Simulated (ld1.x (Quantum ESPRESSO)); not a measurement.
# Varying the TM potential for Rn (Z = 86)

Base potential:

ld1.x (Quantum ESPRESSO) 7.5 input, shortened:

```
&input
   title='Rn', zed=86., rel=1, dft='PZ', iswitch=3,
   config='[Xe] 4f14 5d10 6s2 6p6'
 /
 &inputp
   pseudotype=2, tm=.true., lloc=0,
   nlcc=.false.
 /
2
6P  2  1   6.00   0.00  2.15  2.15  0.0
6S  1  0   2.00   0.00  1.75  1.75  0.0
 &test
   configts(1)='6s2 6p6'
 /
```

All-electron outer shells of the reference configuration (LDA (PZ), scalar-relativistic, ld1.x):

```
shell  level (eV)  outermost node (bohr)  outermost maximum (bohr)
   5p     -127.86                   0.45                      0.81
   5d      -46.39                   0.48                      0.94
   6s      -22.17                   0.90                      1.64
   6p       -7.90                   1.04                      2.06
```

Cutoffs, loose and tight: the cutoffs (Ry, on a coarse ladder) from which the occupation-weighted sum of valence levels, in a spherical-Bessel basis at the reference potential, stays within 10 and 1 mRy of its value at 400 Ry. They do not see the model core or the augmentation charge, which bear on the density cutoff. Test errors are all-electron minus pseudo excitation energies from the reference, over the configurations 6s2 6p5; 6s2 6p4; 6s2 6p3; 6s2 6p5.5; 6s1 6p6; 6s2 6p2 (two spin-polarised tests are not counted in the largest error). A dash means not determined; rows that change the core or the reference have their own tests.

A true bound ghost makes a file unfit for plane-wave use even where its test errors are small: the radial tests pick states by their node count and pass the ghost by.

```csv
change,outcome,"cutoff, loose","cutoff, tight",bound ghosts,largest test error (meV)
base,generated,35 Ry,60 Ry,none,+108
wave 6p (bound): rc 2.15 bohr becomes 6p (bound): rc 1.34 bohr,generated,260 Ry,over 300 Ry,p,-92
wave 6p (bound): rc 2.15 bohr becomes 6p (bound): rc 1.78 bohr,generated,40 Ry,90 Ry,none,+97
wave 6p (bound): rc 2.15 bohr becomes 6p (bound): rc 1.96 bohr,generated,35 Ry,60 Ry,none,+106
wave 6p (bound): rc 2.15 bohr becomes 6p (bound): rc 2.22 bohr,generated,35 Ry,60 Ry,none,+107
wave 6p (bound): rc 2.15 bohr becomes 6p (bound): rc 2.54 bohr,generated,35 Ry,60 Ry,none,+80
wave 6p (bound): rc 2.15 bohr becomes 6p (bound): rc 3.20 bohr,generated,35 Ry,60 Ry,none,-139
```

Q: What comes out with this change to the base: wave 6p (bound): rc 2.15 bohr becomes 6p (bound): rc 2.84 bohr?

A: outcome: generated; cutoff, loose: 35 Ry; cutoff, tight: 60 Ry; bound ghosts: none; largest test error (meV): +27.

Reading the sweep of the p radius (base included, trends over the rows without a ghost): The loose cutoff stays near 35 Ry. The median size of the test errors (rows with all tests solved) is not monotonic: lowest 1.5 meV at 2.84 bohr, highest 26.1 meV at 3.2 bohr. Bound ghosts are found at 1.34 bohr.

Time and hardware: 8 timed runs behind this needed 2.8 to 4.1 s of wall time each (median 2.8 s), on one thread (processor not recorded).
